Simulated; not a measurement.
Ac II, 88 electrons, occupied as [Rn] 7s2 (the NIST ground configuration). Calculated with a radial shooting solver on a logarithmic mesh with Libxc functionals: scalar-relativistic Kohn-Sham, LDA (Slater exchange, Perdew-Zunger correlation), spin-unpolarised, spherical densities, point nucleus.

Local quantities along the radius. ELF = 1/(1 + alpha^2) is the electron localisation function; alpha = (tau - tau_W)/tau_unif compares the Pauli kinetic energy density with that of the uniform gas. tau is taken from the large components.

r (bohr)    ELF    alpha
0.001715  0.999  0.02795
0.002343  0.999  0.03512
0.003227  0.998  0.04777
0.004444  0.995  0.07160
0.006071  0.986   0.1196
0.00836   0.948   0.2334
0.01151   0.789   0.5175
0.01573   0.463    1.077
0.02166   0.340    1.394
0.02983   0.553   0.8987
0.04075   0.739   0.5938
0.05612   0.616   0.7897
0.07728   0.351    1.359
0.1056    0.572   0.8658
0.1454    0.685   0.6783
0.2002    0.316    1.470
0.2735    0.568   0.8721
0.3767    0.689   0.6724
0.5146    0.342    1.387
0.7087    0.565   0.8771
0.976     0.562   0.8827
1.333     0.379    1.281
1.836     0.635   0.7586
2.529     0.385    1.265
3.455     0.294    1.549
4.758     0.862   0.4003
6.552     0.991  0.09633
8.951     0.999  0.03418

On this mesh the ELF has minima near r = 0.022, 0.077, 0.20, 0.51, 1.3, 3.0 bohr, which separate the shells, and maxima near 0.041 (0.74), 0.12 (0.69), 0.32 (0.71), 0.83 (0.65), 1.8 (0.63).

The calculation behind this took 0.17 s of wall time on one thread of Arm Neoverse V2. The host was shared with other jobs.
